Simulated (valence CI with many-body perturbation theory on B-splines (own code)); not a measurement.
**Mc CIX: electric-dipole lines**

Computed by valence CI with perturbative core correlation (CI+MBPT): five valence electrons over a frozen Dirac-Fock core [He], radial functions for each j: 9 s, 9 p, 8 d, 6 f, 3 g, 1 h, with the one-electron correlation potential Σ1, the two-electron term Σ2, the three-electron term Σ3, Breit, model QED; selected CI, second order for the rest (own B-spline code, finite nucleus).

No measured spectrum was set against this ion. As an estimate, large intervals hold to a few tenths of a per cent, small ones and those within an open d or f shell to about a per cent. Among the levels kept, up to 1800 cm⁻¹ of a level comes from second order outside the variational space, and about a tenth of that is noise between levels of different J, which matters for small intervals. The start configuration was taken from a lighter ion of the sequence.

Lines 51 to 100 of 232 in falling wavelength, among levels below 291630 × 10³ cm⁻¹, chosen from the strongest by gf and those to the six lowest levels. Wavelengths and rates use the calculated energies. Electric multipoles are in the length gauge, E1 and E2 with the static RPA response of the core. Weak lines are less certain than strong ones. Lines between different terms over intervals too small for the method are left out, as are lines whose strength nearly cancels. The highest levels of a list are the least certain.

Levels are named by their leading jj configuration (3d3/2^4 stands for four electrons in 3d with j = 3/2), which in mixed levels can hold well under half, so a name can repeat and another be missing. Letters in brackets count levels of one name in rising energy.

```
λ vac (Å)                               Upper                               Lower   A (s⁻¹)  S (a.u.)
    22.11     (2s 2p1/2^2 2p3/2 3s) J=3/2 [a]     (2s^2 2p1/2 2p3/2 3s) J=3/2 [b]  1.47e+10  3.13e-04
    21.86     (2s 2p1/2^2 2p3/2 3s) J=3/2 [a]         (2s^2 2p1/2 2p3/2 3s) J=1/2  1.63e+10  3.36e-04
    21.48          (2s 2p1/2^2 2p3/2^2) J=5/2          (2s^2 2p1/2 2p3/2^2) J=5/2  2.87e+10  8.41e-04
    21.42     (2s 2p1/2^2 2p3/2 3s) J=3/2 [a]         (2s^2 2p1/2 2p3/2 3s) J=5/2  3.38e+09  6.55e-05
    21.29      (2s 2p1/2^2 2p3/2 3p1/2) J=1/2  (2s^2 2p1/2 2p3/2 3p1/2) J=3/2 [b]  3.16e+10  3.01e-04
    21.26  (2s 2p1/2^2 2p3/2 3p1/2) J=3/2 [b]  (2s^2 2p1/2 2p3/2 3p1/2) J=3/2 [b]  1.71e+10  3.24e-04
    21.16          (2s 2p1/2^2 2p3/2^2) J=5/2          (2s^2 2p1/2 2p3/2^2) J=3/2  3.51e+10  9.85e-04
    19.08        (2s 2p1/2 2p3/2^3) J=3/2 [b]                (2s^2 2p3/2^3) J=3/2  3.44e+10  4.71e-04
    18.93            (2s 2p1/2 2p3/2^3) J=1/2                (2s^2 2p3/2^3) J=3/2  4.82e+10  3.22e-04
    18.87             (2p1/2^2 2p3/2^3) J=3/2            (2s 2p1/2 2p3/2^3) J=1/2  3.70e+10  4.91e-04
    18.77      (2s^2 2p1/2 2p3/2 3p1/2) J=5/2          (2s^2 2p1/2^2 4d3/2) J=3/2  4.90e+08  9.59e-06
    18.72             (2p1/2^2 2p3/2^3) J=3/2        (2s 2p1/2 2p3/2^3) J=3/2 [b]  5.39e+10  6.99e-04
    18.56          (2s 2p1/2^2 2p3/2^2) J=1/2          (2s^2 2p1/2 2p3/2^2) J=1/2  9.64e+10  6.08e-04
    18.43          (2s 2p1/2^2 2p3/2^2) J=3/2          (2s^2 2p1/2 2p3/2^2) J=1/2  1.58e+06  1.96e-08
    18.06         (2s 2p1/2^2 2p3/2 3s) J=1/2     (2s^2 2p1/2 2p3/2 3s) J=3/2 [b]  7.04e+10  4.10e-04
    17.90         (2s 2p1/2^2 2p3/2 3s) J=1/2         (2s^2 2p1/2 2p3/2 3s) J=1/2  1.08e+10  6.09e-05
    17.43         (2s 2p1/2^2 2p3/2 3s) J=1/2     (2s^2 2p1/2 2p3/2 3s) J=3/2 [a]  2.22e+09  1.16e-05
    17.30  (2s 2p1/2^2 2p3/2 3p1/2) J=3/2 [b]      (2s^2 2p1/2 2p3/2 3p1/2) J=5/2  1.05e+11  1.07e-03
    17.27      (2s 2p1/2^2 2p3/2 3p1/2) J=1/2  (2s^2 2p1/2 2p3/2 3p1/2) J=3/2 [a]  5.89e+10  3.00e-04
    17.25  (2s 2p1/2^2 2p3/2 3p1/2) J=3/2 [b]  (2s^2 2p1/2 2p3/2 3p1/2) J=3/2 [a]  5.90e+09  5.98e-05
    17.25      (2s 2p1/2^2 2p3/2 3p1/2) J=1/2      (2s^2 2p1/2 2p3/2 3p1/2) J=1/2  1.27e+10  6.42e-05
    17.23  (2s 2p1/2^2 2p3/2 3p1/2) J=3/2 [b]      (2s^2 2p1/2 2p3/2 3p1/2) J=1/2  1.09e+09  1.10e-05
    17.12     (2s 2p1/2^2 2p3/2 3s) J=3/2 [b]         (2s^2 2p1/2 2p3/2 3s) J=1/2  5.73e+08  5.67e-06
    16.85     (2s 2p1/2^2 2p3/2 3s) J=3/2 [b]         (2s^2 2p1/2 2p3/2 3s) J=5/2  6.09e+10  5.75e-04
    16.69     (2s 2p1/2^2 2p3/2 3s) J=3/2 [b]     (2s^2 2p1/2 2p3/2 3s) J=3/2 [a]  1.14e+10  1.04e-04
    16.29     (2s 2p1/2^2 2p3/2 3s) J=3/2 [a]          (2s^2 2p1/2^2 4d5/2) J=5/2  5.14e+09  4.39e-05
    15.61  (2s^2 2p1/2 2p3/2 3p1/2) J=3/2 [b]          (2s^2 2p1/2^2 4d3/2) J=3/2  1.02e+09  7.65e-06
    15.60          (2s 2p1/2^2 2p3/2^2) J=3/2          (2s^2 2p1/2 2p3/2^2) J=5/2  1.29e+11  9.69e-04
    15.52          (2s 2p1/2^2 2p3/2^2) J=1/2          (2s^2 2p1/2 2p3/2^2) J=3/2  5.24e+06  1.94e-08
    15.43          (2s 2p1/2^2 2p3/2^2) J=3/2          (2s^2 2p1/2 2p3/2^2) J=3/2  3.42e+10  2.48e-04
    15.05             (2p1/2^2 2p3/2^3) J=3/2            (2s 2p1/2 2p3/2^3) J=5/2  2.18e+11  1.47e-03
    14.50             (2p1/2^2 2p3/2^3) J=3/2        (2s 2p1/2 2p3/2^3) J=3/2 [a]  4.90e+10  2.95e-04
    14.00          (2s^2 2p1/2^2 3d5/2) J=5/2          (2s^2 2p1/2^2 3p3/2) J=3/2  2.32e+12  1.89e-02
    11.51     (2s 2p1/2^2 2p3/2 3s) J=3/2 [a]          (2s^2 2p1/2^2 4d3/2) J=3/2  1.15e+09  3.46e-06
    7.602          (2s^2 2p1/2^2 4d3/2) J=3/2          (2s^2 2p1/2^2 4p1/2) J=1/2  4.53e+13  3.92e-02
    7.566          (2s^2 2p1/2^2 4p3/2) J=3/2             (2s^2 2p1/2^2 4s) J=1/2  5.03e+13  4.30e-02
    7.302          (2s^2 2p1/2^2 5p1/2) J=1/2      (2s 2p1/2^2 2p3/2 3p1/2) J=1/2  7.36e+09  2.83e-06
    6.309             (2s^2 2p1/2^2 5s) J=1/2     (2s 2p1/2^2 2p3/2 3s) J=3/2 [a]  8.95e+10  2.22e-05
    5.515             (2s^2 2p1/2^2 5s) J=1/2  (2s^2 2p1/2 2p3/2 3p1/2) J=3/2 [b]  1.35e+11  2.24e-05
    5.262  (2s^2 2p1/2 2p3/2 3p1/2) J=3/2 [a]             (2s^2 2p1/2^2 4s) J=1/2  7.62e+09  2.19e-06
    5.202             (2s^2 2p1/2^2 5s) J=1/2  (2s^2 2p1/2 2p3/2 3p1/2) J=3/2 [a]  1.20e+10  1.67e-06
    4.976  (2s^2 2p1/2 2p3/2 3p1/2) J=3/2 [b]             (2s^2 2p1/2^2 4s) J=1/2  1.33e+11  3.24e-05
    4.468     (2s 2p1/2^2 2p3/2 3s) J=3/2 [a]             (2s^2 2p1/2^2 4s) J=1/2  1.18e+11  2.08e-05
    4.121  (2s 2p1/2^2 2p3/2 3p1/2) J=3/2 [b]          (2s^2 2p1/2^2 4p1/2) J=1/2  1.19e+10  1.64e-06
    4.033          (2s^2 2p1/2^2 5p1/2) J=1/2          (2s^2 2p1/2^2 4d3/2) J=3/2  1.17e+14  7.56e-03
    3.998             (2s^2 2p1/2^2 5s) J=1/2          (2s^2 2p1/2^2 4p3/2) J=3/2  2.09e+14  1.32e-02
    3.115          (2s^2 2p1/2^2 3d3/2) J=3/2          (2s^2 2p1/2^2 3p1/2) J=1/2  1.53e+14  9.15e-03
    3.090          (2s^2 2p1/2^2 3p3/2) J=3/2             (2s^2 2p1/2^2 3s) J=1/2  2.12e+14  1.23e-02
    2.653             (2s^2 2p1/2^2 5s) J=1/2          (2s^2 2p1/2^2 4p1/2) J=1/2  4.94e+13  9.11e-04
    2.598          (2s^2 2p1/2^2 5p1/2) J=1/2             (2s^2 2p1/2^2 4s) J=1/2  1.64e+14  2.83e-03
```

Time and hardware: the calculation behind this took 2.7 min of wall time on one thread of Arm Neoverse V1. The host was shared, so the time is rough.
